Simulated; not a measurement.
The numbers below are computed, except where a source is named.
Pa LXVIII, configuration [Ar] 3d5 4p1 (not the ground configuration).

Level of theory: scalar-relativistic Kohn-Sham, PBEsol, spin-polarised, spherical densities, finite nucleus; open shells are filled with parallel spins first (spin-orbit coupling, left out, can overturn this in heavy ions); Fermi nuclear charge, rms radius 5.6995 fm (a radial shooting solver on a logarithmic mesh with Libxc functionals).

Energy parts (eV):
| part | energy |
|---|---|
| total | -611367.33 |
| kinetic | 733555.63 |
| electron-nucleus | -1413260.28 |
| Hartree | 75677.35 |
| exchange-correlation | -7340.02 |

Orbitals (lengths in bohr, moments of r in powers of bohr):
| orbital | occ. | eigenvalue (eV) | <r> |
|---|---|---|---|
| 1s up | 1 | -117831.3 | 0.01388 |
| 1s down | 1 | -117828.9 | 0.01388 |
| 2s up | 1 | -25898.28 | 0.05805 |
| 2s down | 1 | -25866.93 | 0.05800 |
| 2p up | 3 | -22432.52 | 0.05383 |
| 2p down | 3 | -22405.11 | 0.05377 |
| 3s up | 1 | -9715.823 | 0.1447 |
| 3s down | 1 | -9676.538 | 0.1449 |
| 3p up | 3 | -8729.026 | 0.1467 |
| 3p down | 3 | -8690.372 | 0.1469 |
| 3d up | 5 | -7961.045 | 0.1316 |
| 3d down | 0 | -7913.357 | 0.1318 |
| 4p up | 1 | -4581.520 | 0.2875 |
| 4p down | 0 | -4557.250 | 0.2880 |

The highest occupied level is 4p up at -4581.5 eV. The configuration is held as typed, so some empty levels lie below it. The spin density at the nucleus is -391.1 e/bohr^3 (1s -112.0, 2s -820.3, 3s 541.2).

Cost: the calculation behind this needed 0.14 s of wall time on one thread (processor not recorded).
